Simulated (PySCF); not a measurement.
Molfile (atoms numbered from 1):
```
C5H11FO3Si
     RDKit          3D

 21 21  0  0  0  0  0  0  0  0999 V2000
    3.7878    0.5009   -0.0560 C   0  0  0  0  0  0  0  0  0  0  0  0
    2.6352   -0.4736    0.1256 C   0  0  0  0  0  0  0  0  0  0  0  0
    1.4310    0.2379    0.2150 O   0  0  0  0  0  0  0  0  0  0  0  0
   -0.0384   -0.3427    0.4487 Si  0  0  1  0  0  4  0  0  0  0  0  0
   -0.8896    0.9290    0.9921 O   0  0  0  0  0  0  0  0  0  0  0  0
   -2.2046    1.1257    0.5769 C   0  0  0  0  0  0  0  0  0  0  0  0
   -2.8155   -0.1464   -0.0003 C   0  0  1  0  0  0  0  0  0  0  0  0
   -4.1247    0.0977   -0.3482 F   0  0  0  0  0  0  0  0  0  0  0  0
   -2.0548   -0.6262   -1.2313 C   0  0  0  0  0  0  0  0  0  0  0  0
   -0.7099   -0.8672   -0.9456 O   0  0  0  0  0  0  0  0  0  0  0  0
    3.6423    1.0777   -0.9649 H   0  0  0  0  0  0  0  0  0  0  0  0
    3.8282    1.1860    0.7860 H   0  0  0  0  0  0  0  0  0  0  0  0
    4.7264   -0.0419   -0.1223 H   0  0  0  0  0  0  0  0  0  0  0  0
    2.5832   -1.1683   -0.7193 H   0  0  0  0  0  0  0  0  0  0  0  0
    2.7675   -1.0621    1.0404 H   0  0  0  0  0  0  0  0  0  0  0  0
   -0.0902   -1.4332    1.4218 H   0  0  0  0  0  0  0  0  0  0  0  0
   -2.2356    1.9145   -0.1851 H   0  0  0  0  0  0  0  0  0  0  0  0
   -2.7932    1.4542    1.4414 H   0  0  0  0  0  0  0  0  0  0  0  0
   -2.8241   -0.9306    0.7649 H   0  0  0  0  0  0  0  0  0  0  0  0
   -2.1265    0.1389   -2.0144 H   0  0  0  0  0  0  0  0  0  0  0  0
   -2.5033   -1.5533   -1.6071 H   0  0  0  0  0  0  0  0  0  0  0  0
  1  2  1  0
  2  3  1  0
  3  4  1  0
  4  5  1  0
  5  6  1  0
  6  7  1  0
  7  8  1  0
  7  9  1  0
  9 10  1  0
 10  4  1  0
  1 11  1  0
  1 12  1  0
  1 13  1  0
  2 14  1  0
  2 15  1  0
  4 16  1  1
  6 17  1  0
  6 18  1  0
  7 19  1  1
  9 20  1  0
  9 21  1  0
M  END
```

PySCF 2.14 calculation with shielding tensors at PBE0/pcSseg-1 (GIAO) and coordinates at the GFN2-xTB level; no solvent model, one conformer, non-relativistic Hamiltonian, fast rotation and ring inversion assumed for equivalent nuclei.

Referencing at the same level of theory: ¹³C (σref 186.93) and ¹H (σref 31.72) and ²⁹Si (σref 349.16) against TMS; H2O for ¹⁷O (σref 336.08); ¹⁹F (σref 170.95) vs CFCl3.

```
      atoms  nucleus  count  δ (ppm)
         F8      ¹⁹F      1   -234.1
         O3      ¹⁷O      1     69.7
         C1      ¹³C      1     19.8
         C7      ¹³C      1     87.6
    H14/H15       ¹H      2     3.96
        H16       ¹H      1     4.60
         C2      ¹³C      1        ?
        Si4     ²⁹Si      1        ?
    H18/H21       ¹H      2     4.64
        H19       ¹H      1     4.77
H11/H12/H13       ¹H      3     1.28
      C6/C9      ¹³C      2     70.5
    H17/H20       ¹H      2        ?
     O5/O10      ¹⁷O      2        ?
```

Fill in the missing shifts.

Answers


- C2: 60.0 ppm, sp3 CH2 bonded to O; pulled downfield by the heteroatom
- H17/H20: 4.31 ppm, hydrogen on an sp3 CH2 bonded to O; its carbon carries O, an electronegative neighbour
- O5/O10: 42.4 ppm, oxygen bonded to C, Si, in a 6-membered ring
- Si4: -63.0 ppm, silicon bonded to 3 O, H, in a 6-membered ring

Shifts are as computed. Against solution values, carbons near 30 ppm lie about +3 ppm off and those near 130 ppm about +5 ppm. Of 1211 compounds with measured shifts, 218 miss one by over three times the rms of a fit or turn the order of signals round; such compounds aren't used in these exercises. Unscaled 19F shifts against computed CFCl3 carry errors that often reach 10 to 50 ppm. Experimental scales use liquid or dissolved standards, which lie at an offset from isolated H2O (liquid H2O: subtract about 36 ppm).

Run time: the PBE0/pcSseg-1 NMR shielding run behind this (21 atoms in its input) needed 1.9 min of wall time on one thread of Arm Neoverse N1, with a peak memory of 1 GiB. The host was shared with other jobs.
